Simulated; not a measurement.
The plutonium ion Pu76+, configuration [Ar]. Method: Dirac Kohn-Sham, PBE, spin-unpolarised, spherical densities, point nucleus; computed with a radial shooting solver on a logarithmic mesh with Libxc functionals.

Unscreened Slater integrals over Kohn-Sham orbitals (eV). Large and small components are both included. Empty in this configuration: 3d3/2.

F0(3p3/2,3p3/2): 173.47
F2(3p3/2,3p3/2): 85.454
F0(3p3/2,3p1/2): 183.29
G2(3p3/2,3p1/2): 83.788
F0(3p3/2,3s1/2): 177.24
G1(3p3/2,3s1/2): 113.31
F0(3p3/2,2p3/2): 229.85
F2(3p3/2,2p3/2): 61.397
G0(3p3/2,2p3/2): 25.026
G2(3p3/2,2p3/2): 27.351
F0(3p3/2,3d3/2): 184.89
F2(3p3/2,3d3/2): 85.735
G1(3p3/2,3d3/2): 84.643
G3(3p3/2,3d3/2): 57.695
F0(3p1/2,3p1/2): 195.97
F0(3p1/2,3s1/2): 188.01
G1(3p1/2,3s1/2): 113.77
F0(3p1/2,2p3/2): 253.71
G2(3p1/2,2p3/2): 28.399
F0(3p1/2,3d3/2): 197.91
G1(3p1/2,3d3/2): 106.83
F0(3s1/2,3s1/2): 181.82
F0(3s1/2,2p3/2): 236.11
G1(3s1/2,2p3/2): 24.685
F0(3s1/2,3d3/2): 190.08
G2(3s1/2,3d3/2): 74.340
F0(2p3/2,2p3/2): 458.69
F2(2p3/2,2p3/2): 217.71
F0(2p3/2,3d3/2): 257.70
F2(2p3/2,3d3/2): 86.065
G1(2p3/2,3d3/2): 77.560
G3(2p3/2,3d3/2): 44.775
F0(3d3/2,3d3/2): 205.03
F2(3d3/2,3d3/2): 105.15

Time and hardware: the run behind this took 0.1 s of wall time on one thread of Arm Neoverse N1. The host was shared with other jobs, which can slow a run.
